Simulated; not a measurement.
`BBC=N` + NH₃ → `BBN` + `C=N`  (ligand exchange at a B–C bond)

Isolated molecules relaxed with PBE0-D4/def2-TZVP; ΔE leaves out vibrations. CBS: MP2 limit from def2 TZ/QZ plus the TZ coupled-cluster correction, frozen cores. This one scheme is used for every species. DFT in def2-TZVPP. B3LYP here is the variant with VWN-RPA as its local correlation; programs differ in this. Each species was taken in one conformer, which may not be the lowest.

```csv
level,ΔE (kJ/mol)
B3LYP,-126.1
CCSD/CBS(def2),-125.4
```

(1) What does CCSD(T)/CBS give? (Estimate.)

(2) What do rigid-rotor, harmonic-oscillator terms from PBE0-D4/def2-TZVP frequencies (298.15 K, 1 bar) make of the CCSD(T)/CBS value? (Best estimate.)

Largest T1 diagnostic among the species: 0.015.

## Answers

(1) Computed: -124.4 kJ/mol. The listed levels differ from it by -1.7, -1.0 kJ/mol.

(2) The calculation gave: ΔZPE = +7.3 kJ/mol, ΔH = -120.0 kJ/mol, ΔS = 0 J/(mol·K), ΔG = -119.9 kJ/mol.

From PBE to PBE0 (25 % exact exchange), in def2-TZVPP and without D4, ΔE moves by −6.2 kJ/mol. Leaving LDA and LC-ωPBE aside and taking each functional with its dispersion term where it has one, the values, not all of them listed here, spread over 17.2 kJ/mol, from CAM-B3LYP-D4 to revPBE-D4. LDA lies −5.0 kJ/mol from PBE without D4.

CCSD(T)/CBS has its own doubt, a few kJ/mol and more with outer-core shells, so smaller differences from it don't rank the levels.

Wall times of runs on species here (4 to 9 atoms): revPBE-D4/def2-TZVPP single point (4 runs), 0.56 to 3.2 s each; PBE0-D4/def2-TZVP vibrational analysis (4 runs), 7.5 s to 2.7 min each. They ran on 2 threads of various AMD EPYC and Arm Neoverse processors (where recorded). Some hosts were shared, so the times are rough. The program was a development build.
